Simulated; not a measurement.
Reactions of C7H12 (`C#CCCCCC`).

Computed with an electronic-structure code on PBE0-D4/def2-TZVP structures; ΔE is electronic, products minus reactants. CCSD(T)/CBS adds triple-zeta CCSD(T) − MP2 to the extrapolated MP2 energy (def2 sets, frozen cores). This one scheme is used for every species, atoms too. For atomizations the MP2-based limit and the directly extrapolated one differ by several kJ/mol either way, and by 10 to 25 for some Ge, Se and Sn compounds, so smaller differences from it don't rank the levels. Open shells (•) are unrestricted, without spin–orbit coupling. Spin–orbit coupling would lower the free atoms: a little for C. Bonds to Zn are less sure, by a few kJ/mol each and by 10 to 20 or more in all where they break to atoms, as the def2 sets lack core-valence functions. Scalar relativity is left out up to krypton. One conformer a species, not always the lowest.

```json
{"reaction": "`C#CCCCCC` + CH₃SH → `CCCCSC` + `C#CC`", "CCSD(T)/CBS(def2) (eV)": "-0.01"}
{"reaction": "`C#CCCCCC` → 7 C• + 12 H•", "CCSD(T)/CBS(def2) (eV)": "?"}
{"reaction": "`C#CCCCCC` + `[CH3][ZnH]` → `CC[CH2][ZnH]` + `C#CCCC`", "CCSD(T)/CBS(def2) (eV)": "0.18"}
{"reaction": "`C#CCCCCC` → `C1C[C@H]2CC[C@@H]1C2`", "CCSD(T)/CBS(def2) (eV)": "-1.76"}
{"reaction": "`C#CCCCCC` + H₂ → `C#CCC` + `CCC`", "CCSD(T)/CBS(def2) (eV)": "?"}
{"reaction": "`C#CCCCCC` + H₂S → `C#CCCS` + `CCC`", "CCSD(T)/CBS(def2) (eV)": "0.11"}
{"reaction": "`C#CCCCCC` + `CCS` → `CCCSCC` + `C#CCC`", "CCSD(T)/CBS(def2) (eV)": "0.02"}
{"reaction": "`C#CCCCCC` → `C=C1CCCCC1`", "CCSD(T)/CBS(def2) (eV)": "-1.47"}
{"reaction": "`C#CCCCCC` + HCl → `C#CCCl` + `CCCC`", "CCSD(T)/CBS(def2) (eV)": "0.41"}
{"reaction": "`C#CCCCCC` + `CN[Si](N)(F)F` → `CN[Si](F)(F)NC` + `C#CCCCC`", "CCSD(T)/CBS(def2) (eV)": "?"}
```

Q: Fill in the missing values. (An estimate is asked.)

A: Computed: `C#CCCCCC` → 7 C• + 12 H•: +81.53 eV; `C#CCCCCC` + H₂ → `C#CCC` + `CCC`: -0.59 eV; `C#CCCCCC` + `CN[Si](N)(F)F` → `CN[Si](F)(F)NC` + `C#CCCCC`: +0.42 eV.

Largest T1 diagnostic: 0.014, for `[CH3][ZnH]`.

Wall times of runs on species here (2 to 19 atoms): PBE0-D4/def2-TZVP relaxation (22 runs), 0.15 to 42 s each on 2 to 4 threads, plus one NVIDIA H100 GPU for 7 of the runs; PBE0-D4/def2-TZVP vibrational analysis (14 runs), 0.15 s to 3.1 min each on 2 to 4 threads, plus one NVIDIA H100 GPU for one of the runs. They ran on various AMD EPYC, Arm Neoverse and Intel Xeon processors (where recorded). Some hosts and some GPUs were shared, and the program was a development build.
